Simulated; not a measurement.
Species: Ga+. Configuration: [Ar] 3d10 4s2. All-electron calculation, scalar-relativistic Kohn-Sham, revPBE, spin-polarised, spherical densities, point nucleus. Program: a radial shooting solver on a logarithmic mesh with Libxc functionals.

Normalised radial functions P(r) = r R(r), r in bohr:

r,3p,4s
0.002814,0.0030,0.0316
0.004265,0.0064,0.0452
0.006466,0.0138,0.0630
0.009802,0.0293,0.0844
0.01486,0.0612,0.1058
0.02234,0.1213,0.1182
0.03387,0.2301,0.1058
0.05134,0.3984,0.0475
0.07783,0.5959,-0.0633
0.118,0.6933,-0.1795
0.1788,0.4553,-0.1795
0.2711,-0.2464,0.0314
0.4077,-1.0466,0.2947
0.618,-1.2924,0.2530
0.9369,-0.8367,-0.1910
1.42,-0.2890,-0.6446
2.153,-0.0462,-0.7115
3.263,-0.0025,-0.4067
4.947,0.0000,-0.1127
7.439,0.0000,-0.0117

3p: eigenvalue -107.12 eV, 1 radial node at r = 0.240 bohr, <r> = 0.679 bohr, 90 % of the charge inside 1.05 bohr. 4s: eigenvalue -16.225 eV, 3 radial nodes at r = 0.0626, 0.259, 0.804 bohr, <r> = 2.22 bohr, 90 % of the charge inside 3.34 bohr.

The calculation behind this took 0.26 s on one thread (processor not recorded).
